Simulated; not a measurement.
Gas-phase electronic energies from the program, PBE0-D4/def2-TZVP geometries. CBS: MP2 limit from def2 TZ/QZ plus the TZ coupled-cluster correction, frozen cores. This one scheme is used for every species. Functionals use def2-TZVPP. B3LYP here is the variant with VWN-RPA as its local correlation; programs differ in this. def2 core potentials past Kr. For Te outer-core shells are correlated without core-valence functions, which leaves a few kJ/mol of doubt a bond. Each species was taken in one conformer, which may not be the lowest.

Consider the formal exchange of groups at a Te–C bond: `N[SiH2]C(F)[TeH]` + `BC` → `CB[TeH]` + `N[SiH2]CF`.

`N[SiH2]C(F)[TeH]`:

Z-matrix (Å, degrees):
```
Si
C 1 1.900
N 1 1.707 2 112.7
H 1 1.486 2 108.6 3 -118.5
H 1 1.485 2 105.7 3 122.5
Te 2 2.151 1 110.2 3 -62.5
F 2 1.384 1 111.5 3 172.8
H 2 1.096 1 111.6 3 51.6
H 3 1.006 1 121.9 2 58.5
H 3 1.005 1 121.1 2 -95.5
H 6 1.660 2 93.1 1 -45.2
```

`BC`:

Cartesian coordinates in Å:
```
B 0.684 0.296 -0.467
C -0.530 -0.283 0.301
H 1.800 -0.058 -0.211
H 0.539 1.159 -1.286
H -0.385 -1.282 0.715
H -0.625 0.391 1.172
H -1.484 -0.223 -0.225
```

`CB[TeH]`:

Z-matrix (Å, degrees):
```
C
B 1 1.554
H 1 1.097 2 109.3
H 1 1.097 2 109.1 3 -114.3
H 1 1.090 2 115.7 3 122.9
Te 2 2.120 1 125.5 3 -123.3
H 2 1.197 1 121.7 3 56.7
H 6 1.661 2 96.0 1 0.1
```

`N[SiH2]CF`:

Z-matrix (Å, degrees):
```
Si
C 1 1.890
N 1 1.717 2 107.5
H 1 1.488 2 109.5 3 117.5
H 1 1.493 2 107.4 3 -125.3
F 2 1.398 1 109.1 3 59.0
H 2 1.095 1 111.5 3 -59.9
H 2 1.095 1 112.2 3 178.6
H 3 1.007 1 120.0 2 165.1
H 3 1.008 1 118.6 2 -53.5
```

```tsv
level	ΔE (kJ/mol)
PBE-D4	-103.3
r2SCAN-D4	-105.3
B3LYP	-106.0
SCS-MP2/def2-TZVPP	-103.0
CCSD(T)/def2-TZVPP	-105.8
HF/def2-QZVPP	-109.0
MP2/CBS(def2)	-100.8
CCSD/CBS(def2)	-102.6
```

(1) What does CCSD(T)/CBS give? (An estimate is asked.)

Largest T1 diagnostic among the species: 0.013.

## Answers

(1) The program gave: -101.5 kJ/mol. The listed levels differ from it by -1.8, -3.8, -4.5, -1.5, -4.3, -7.5, 0.7, -1.1 kJ/mol.

The D4 term adds +7.0 kJ/mol with B3LYP and +3.8 kJ/mol with PBE0; it sums over pairs of atoms, weighted by their polarisabilities, and B3LYP, whose exchange is more repulsive, gets the larger term. In def2-TZVPP, CCSD(T) changes the Hartree–Fock value by +4.4 kJ/mol (the triples alone add +1.1 kJ/mol) and MP2 changes it by +5.0 kJ/mol.

CCSD(T)/CBS has its own doubt, a few kJ/mol and more with outer-core shells, so smaller differences from it don't rank the levels.

Wall-clock times of runs on species here (7 to 11 atoms): PBE-D4/def2-TZVPP single point (4 runs), 1.5 to 4.8 s each on 2 threads; PBE0-D4/def2-TZVPP single point (4 runs), 1.3 to 7 s each on 2 threads; CCSD(T)/def2-QZVPP single point, 6.5 s on one NVIDIA H100 GPU, with 2 threads; MP2/def2-QZVPP single point (3 runs), 11 to 22 s each on 2 threads, plus one NVIDIA H100 GPU for one of the runs; CCSD(T)/def2-TZVPP single point (4 runs), 7 s to 1.7 min each on 2 threads, plus one NVIDIA H100 GPU for one of the runs; PBE0-D4/def2-TZVP vibrational analysis (3 runs), 38 s to 2.2 min each on 2 threads. They ran on various AMD EPYC, Arm Neoverse and Intel Xeon processors (where recorded). Some hosts and some GPUs were shared, so the times are rough. The program was a development build.
